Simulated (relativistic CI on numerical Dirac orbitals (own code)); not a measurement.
Forbidden transitions in Fm58+

Calculated at this level of theory: Dirac-Coulomb-Breit CI, separate exchange-only KLI orbitals for each configuration, model QED (radiative potential, 1s self-energy scaled to tabulated hydrogen-like ionisation energies), unscaled Slater integrals (own radial code, finite nucleus).

Configurations in the expansion (outside the closed core [Ar] 3d10): 4s2.4p6.4d6, 4s2.4p6.4d5.4f, 4s2.4p5.4d7, 4s2.4p5.4d6.4f, 4s.4p6.4d7, 4s.4p6.4d6.4f, 4s2.4p6.4d5.5s, 4s2.4p6.4d4.4f.5s, 4s2.4p6.4d5.5d, 4s2.4p6.4d5.6s, 4s.4p6.4d6.5s, 4p6.4d8, 4p5.4d9, 4p5.4d8.4f, 4s2.4p6.4d4.5s2, 4s2.4p6.4d3.4f.5s2, 4s2.4p5.4d4.4f.5s2, 4s.4p6.4d4.4f.5s2. Double excitations out of closed p, d and f shells are left out; levels of such configurations are missing from the list, as are those of other unlisted configurations, and high levels can miss mixing partners.

| λ vac (Å) | Lower | Upper | Type | A (s⁻¹) | log gf |
| --- | --- | --- | --- | --- | --- |
| 111.98 | 4s2.4p6.4d6 5D_4 [5] | 4s2.4p6.4d6 3F_4 [27] | M1 | 6.38e+05 | -4.97 |
| 119.48 | 4s2.4p6.4d6 3F_4 [1] | 4s2.4p6.4d6 3F_3 [14] | M1 | 7.47e+05 | -4.95 |
| 125.78 | 4s2.4p6.4d6 3P_2 [2] | 4s2.4p6.4d6 3F_3 [14] | M1 | 8.35e+05 | -4.86 |
| 126.11 | 4s2.4p6.4d6 5D_3 [19] | 4s2.4p6.4d6 3F_3 [33] | M1 | 5.01e+06 | -4.08 |
| 127.79 | 4s2.4p6.4d6 5D_3 [19] | 4s2.4p6.4d6 3P_2 [32] | M1 | 5.09e+06 | -4.21 |
| 130.42 | 4s2.4p6.4d6 3H_4 [18] | 4s2.4p6.4d6 1G_4 [31] | M1 | 7.65e+06 | -3.76 |
| 131.66 | 4s2.4p6.4d6 5D_1 [6] | 4s2.4p6.4d6 3D_1 [23] | M1 | 3.35e+06 | -4.58 |
| 131.94 | 4s2.4p6.4d6 3G_5 [7] | 4s2.4p6.4d6 1G_4 [24] | M1 | 3.64e+06 | -4.07 |
| 132.29 | 4s2.4p6.4d6 3F_4 [1] | 4s2.4p6.4d6 3D_3 [10] | M1 | 1.67e+06 | -4.51 |
| 134.33 | 4s2.4p6.4d6 3H_5 [20] | 4s2.4p6.4d6 1G_4 [31] | M1 | 4.65e+06 | -3.95 |
| 135.82 | 4s2.4p6.4d6 5D_3 [4] | 4s2.4p6.4d6 5D_3 [19] | M1 | 4.40e+06 | -4.07 |
| 136.19 | 4s2.4p6.4d6 5D_4 [5] | 4s2.4p6.4d6 5D_3 [19] | M1 | 3.70e+06 | -4.14 |
| 136.35 | 4s2.4p6.4d6 5D_2 [16] | 4s2.4p6.4d6 3P_1 [30] | M1 | 1.74e+07 | -3.84 |
| 136.70 | 4s2.4p6.4d6 3D_1 [23] | 4s2.4p6.4d6 3P_2 [32] | M1 | 3.95e+06 | -4.26 |
| 137.24 | 4s2.4p6.4d6 1G_4 [13] | 4s2.4p6.4d6 3F_4 [27] | M1 | 1.98e+06 | -4.30 |
| 137.65 | 4s2.4p6.4d6 3F_2 [9] | 4s2.4p6.4d6 3F_2 [25] | M1 | 3.09e+06 | -4.36 |
| 138.40 | 4s2.4p6.4d6 3F_3 [14] | 4s2.4p6.4d6 3F_4 [27] | M1 | 2.65e+06 | -4.17 |
| 138.63 | 4s2.4p6.4d6 5D_4 [5] | 4s2.4p6.4d6 3H_4 [18] | M1 | 8.87e+06 | -3.64 |
| 139.05 | 4s2.4p6.4d6 3G_5 [7] | 4s2.4p6.4d6 1I_6 [21] | M1 | 1.14e+06 | -4.37 |
| 139.12 | 4s2.4p6.4d6 3H_6 [8] | 4s2.4p6.4d6 1I_6 [21] | M1 | 2.68e+06 | -3.99 |
| 139.25 | 4s2.4p6.4d6 5D_0 [17] | 4s2.4p6.4d6 3P_1 [30] | M1 | 4.65e+06 | -4.39 |
| 139.33 | 4s2.4p6.4d6 3D_3 [10] | 4s2.4p6.4d6 3F_2 [25] | M1 | 1.77e+06 | -4.59 |
| 140.84 | 4s2.4p6.4d6 3D_3 [10] | 4s2.4p6.4d6 1G_4 [24] | M1 | 9.18e+05 | -4.61 |
| 141.23 | 4s2.4p6.4d6 3F_4 [1] | 4s2.4p6.4d6 3G_5 [7] | M1 | 1.38e+06 | -4.34 |
| 141.37 | 4s2.4p6.4d6 3F_3 [22] | 4s2.4p6.4d6 1G_4 [31] | M1 | 2.37e+06 | -4.19 |
| 141.78 | 4s2.4p6.4d6 3P_2 [2] | 4s2.4p6.4d6 3F_2 [9] | M1 | 3.94e+06 | -4.23 |
| 142.41 | 4s2.4p6.4d6 3F_3 [14] | 4s2.4p6.4d6 3F_2 [26] | M1 | 3.04e+06 | -4.34 |
| 142.43 | 4s2.4p6.4d6 3G_5 [7] | 4s2.4p6.4d6 3H_5 [20] | M1 | 1.80e+06 | -4.22 |
| 142.50 | 4s2.4p6.4d6 3H_6 [8] | 4s2.4p6.4d6 3H_5 [20] | M1 | 3.56e+06 | -3.92 |
| 142.72 | 4s2.4p6.4d6 1D_2 [15] | 4s2.4p6.4d6 3F_2 [26] | M1 | 3.48e+06 | -4.27 |
| 142.86 | 4s2.4p6.4d6 3F_2 [9] | 4s2.4p6.4d6 3F_3 [22] | M1 | 2.02e+06 | -4.36 |
| 144.09 | 4s2.4p6.4d6 5D_3 [4] | 4s2.4p6.4d6 5D_2 [16] | M1 | 1.07e+07 | -3.78 |
| 144.67 | 4s2.4p6.4d6 3D_3 [10] | 4s2.4p6.4d6 3F_3 [22] | M1 | 2.95e+06 | -4.19 |
| 146.73 | 4s2.4p6.4d6 5D_1 [6] | 4s2.4p6.4d6 5D_0 [17] | M1 | 1.57e+07 | -4.30 |
| 147.11 | 4s2.4p6.4d6 3G_5 [7] | 4s2.4p6.4d6 3H_4 [18] | M1 | 1.58e+06 | -4.33 |
| 147.26 | 4s2.4p6.4d6 3P_0 [3] | 4s2.4p6.4d6 3P_1 [12] | M1 | 2.90e+06 | -4.55 |
| 150.04 | 4s2.4p6.4d6 3F_4 [1] | 4s2.4p6.4d6 5D_4 [5] | M1 | 6.28e+06 | -3.72 |
| 150.09 | 4s2.4p6.4d6 5D_1 [6] | 4s2.4p6.4d6 5D_2 [16] | M1 | 3.38e+06 | -4.24 |
| 150.49 | 4s2.4p6.4d6 3F_4 [1] | 4s2.4p6.4d6 5D_3 [4] | M1 | 5.26e+06 | -3.90 |
| 152.78 | 4s2.4p6.4d6 3F_2 [26] | 4s2.4p6.4d6 3F_3 [33] | M1 | 2.53e+06 | -4.21 |
| 153.01 | 4s2.4p6.4d6 3F_2 [9] | 4s2.4p6.4d6 5D_3 [19] | M1 | 1.47e+06 | -4.44 |
| 153.77 | 4s2.4p6.4d6 3P_2 [2] | 4s2.4p6.4d6 5D_1 [6] | M1 | 7.34e+06 | -4.11 |
| 160.62 | 4s2.4p6.4d6 3P_2 [2] | 4s2.4p6.4d6 5D_3 [4] | M1 | 1.96e+06 | -4.28 |
| 162.25 | 4s2.4p6.4d6 1G_4 [13] | 4s2.4p6.4d6 3F_3 [22] | M1 | 1.64e+06 | -4.34 |
| 172.63 | 4s2.4p6.4d6 1G_4 [13] | 4s2.4p6.4d6 3H_5 [20] | M1 | 9.88e+05 | -4.31 |

Terms are leading LS components. Brackets give the number of a level in order of energy, since labels repeat. The list gives strong lines, with weight on those to low levels, among the lowest 400 of 8057 levels, so that lines to higher ones, which can be the strongest, are missing. Levels whose partners in the same complex of configurations lie outside the list can be far off, and so can their lines. Rates are taken at the computed energies, electric ones in the length gauge.

At this charge energies of transitions that change n are usually good to better than 1 %, and those within a shell (Δn = 0) to a few per cent.

LS names give the leading component of a level, which can be under half, so a name can repeat, a term be missing and a line seem to break the LS rules.

Time and hardware: the run behind this took 11 s on one thread of Arm Neoverse V2. The host was shared with other jobs, which can slow a run.
